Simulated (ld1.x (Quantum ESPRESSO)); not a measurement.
# Plane-wave convergence, TM potential for radium (Ra)

```json
{
 "Element": "Ra",
 "Generator": "ld1.x (Quantum ESPRESSO) 7.5",
 "Type": "norm-conserving Troullier–Martins (Kleinman–Bylander form)",
 "Functional": "PBE",
 "Relativity": "scalar-relativistic",
 "Frozen core": "[Xe] 4f14 5d10",
 "Valence charge": "10",
 "Reference configuration": "6s2 6p6 6d0 7s2 7p0",
 "Partial waves": "6s (bound): rc 1.90 bohr; 6p (bound): rc 2.40 bohr; 6d (bound, empty): rc 4.20 bohr",
 "Local potential": "all-electron potential smoothed inside 2.30 bohr (lloc = -1)",
 "Core correction": "Bessel-smoothed model core, default radius (core density twice the valence density)"
}
```

Occupied shells without a wave of their own: 7s. They enter only through the test configuration that unscreens the potential, and ld1.x also counts them in the model core charge.

The pseudo-atom Hamiltonian at the reference potential is diagonalised in spherical Bessel functions j_l(qr) that vanish at 20 bohr, with q² up to the cutoff. All-electron valence levels (Ry): 6s -2.5699, 7s -0.2412, 6p -1.2185, 7p -0.0741, 6d -0.0964.

Problem. How do the lowest levels (Ry) of each channel move with the cutoff, and are there ghosts?

Solution.

| cutoff (Ry) | s #1 | s #2 | p #1 | p #2 | p #3 | d #1 | d #2 | f #1 | Σ f·Δε (mRy) |
| --- | --- | --- | --- | --- | --- | --- | --- | --- | --- |
| 8 | -2.3878 | -0.2234 | -1.1918 | -0.0740 | 0.0524 | -0.0963 | 0.0482 | 0.0831 | 566.0 |
| 12 | -2.5155 | -0.2364 | -1.2040 | -0.0743 | 0.0523 | -0.0964 | 0.0482 | 0.0831 | 211.4 |
| 15 | -2.5416 | -0.2393 | -1.2141 | -0.0747 | 0.0522 | -0.0964 | 0.0482 | 0.0830 | 92.9 |
| 21 | -2.5510 | -0.2403 | -1.2175 | -0.0749 | 0.0521 | -0.0964 | 0.0482 | 0.0830 | 52.0 |
| 25 | -2.5529 | -0.2407 | -1.2175 | -0.0749 | 0.0521 | -0.0964 | 0.0482 | 0.0830 | 46.9 |
| 35 | -2.5659 | -0.2434 | -1.2184 | -0.0750 | 0.0520 | -0.0964 | 0.0482 | 0.0830 | 10.4 |
| 45 | -2.5689 | -0.2440 | -1.2185 | -0.0750 | 0.0520 | -0.0964 | 0.0482 | 0.0830 | 2.6 |
| 50 | -2.5690 | -0.2440 | -1.2185 | -0.0750 | 0.0520 | -0.0964 | 0.0482 | 0.0830 | 2.5 |
| 60 | -2.5694 | -0.2441 | -1.2185 | -0.0750 | 0.0520 | -0.0964 | 0.0482 | 0.0830 | 1.3 |
| 70 | -2.5698 | -0.2441 | -1.2185 | -0.0750 | 0.0520 | -0.0964 | 0.0482 | 0.0830 | 0.3 |
| 90 | -2.5699 | -0.2442 | -1.2185 | -0.0750 | 0.0520 | -0.0964 | 0.0482 | 0.0830 | 0.1 |
| 400 | -2.5699 | -0.2442 | -1.2185 | -0.0750 | 0.0520 | -0.0964 | 0.0482 | 0.0830 | 0.0 |

Result: no extra level below or beside the all-electron valence levels (s, p, d, f tested); 10 mRy is reached at 40 Ry and 1 mRy at 70 Ry.

ld1.x takes every shell without a wave as core, so the model core holds the 7s electrons as well and exchange and correlation see them twice. This cancels in the reference configuration, but the file is broken for other ones, and its errors say nothing about a proper core correction. Its largest configuration-test error is -656 meV.

Cost: the calculation behind this took 2.7 s of wall time on one thread (processor not recorded).
